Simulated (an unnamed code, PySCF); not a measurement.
Lewis adduct: BFH2 (SMILES BF) (first 4 atoms) with H2O (SMILES O); geometry from B3LYP-D3(BJ)/def2-TZVP.
(charge 0, multiplicity 1):
```xyz
7

B     -0.3208     0.5431     1.3224
F     -0.5859    -0.6921     0.7760
H      0.7139     1.0478     0.9814
H     -1.2811     1.2327     1.5314
O      0.1006     0.1106     2.9965
H      0.8454    -0.5068     2.9704
H     -0.6474    -0.3673     3.3822
```

Basis-set superposition error: the interaction energy with monomers in their own basis, and in the dimer's basis (counterpoise).

The values were computed with the unnamed code (Gaussian orbitals); PySCF for 6-31G* rows, M06-2X. Each number belongs to the level named beside it.

| level | uncorrected (kcal/mol) | counterpoise (kcal/mol) | difference |
|---|---|---|---|
| HF/6-31G* | -16.33 | -13.42 | 2.91 |
| revPBE/def2-TZVPPD | -12.84 | -12.72 | 0.11 |
| r2SCAN/def2-TZVPPD | -19.32 | -19.23 | 0.09 |
| M06-2X/def2-TZVPPD | -19.14 | -19.01 | 0.13 |
| CAM-B3LYP/def2-TZVPPD | -17.49 | -17.38 | 0.11 |
| MP2/6-31G* | -21.06 | -14.89 | 6.17 |
| MP2/aug-cc-pVDZ | -16.74 | -14.01 | 2.73 |
| SCS-MP2/aug-cc-pVDZ | -15.45 | -12.64 | 2.81 |
| CCSD/aug-cc-pVDZ | -15.93 | -13.27 | 2.66 |
| CCSD/aug-cc-pVTZ | -17.12 | -16.02 | 1.09 |

The error is largest for MP2/6-31G* (6.17 kcal/mol) and smallest for r2SCAN/def2-TZVPPD (0.09 kcal/mol).

The unnamed code is a first-principles code.
